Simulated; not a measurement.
The neon ion Ne3+, configuration [He] 2s1.5 2p3 3p0.5 (fractional occupations, a model configuration). Method: scalar-relativistic Kohn-Sham, XLYP, spin-polarised, spherical densities, point nucleus; open shells are filled with parallel spins first; computed with a radial shooting solver on a logarithmic mesh with Libxc functionals.

Unscreened Slater integrals over Kohn-Sham orbitals (cm^-1). They are taken over the spin-up orbitals.

\begin{tabular}{lr}
integral & value \\ \hline
F0(3p,3p) & 81989 \\
F2(3p,3p) & 42008 \\
F0(3p,2p) & 109930 \\
F2(3p,2p) & 23020 \\
G0(3p,2p) & 9517.3 \\
G2(3p,2p) & 9799.7 \\
F0(3p,2s) & 108470 \\
G1(3p,2s) & 7571.6 \\
F0(3p,1s) & 123480 \\
G1(3p,1s) & 7578.3 \\
F0(2p,2p) & 277190 \\
F2(2p,2p) & 129250 \\
F0(2p,2s) & 264550 \\
G1(2p,2s) & 158560 \\
F0(2p,1s) & 385940 \\
G1(2p,1s) & 53021 \\
F0(2s,2s) & 256220 \\
F0(2s,1s) & 360900 \\
G0(2s,1s) & 30293 \\
F0(1s,1s) & 1309600 \\
\end{tabular}

Derived for the open shells (J is the average intra-shell exchange parameter used in DFT+U). 2p: J = F2/5 = 25850 cm^-1. 3p: J = F2/5 = 8402 cm^-1.

Timing: the run behind this needed 0.1 s of wall time on one thread (processor not recorded).
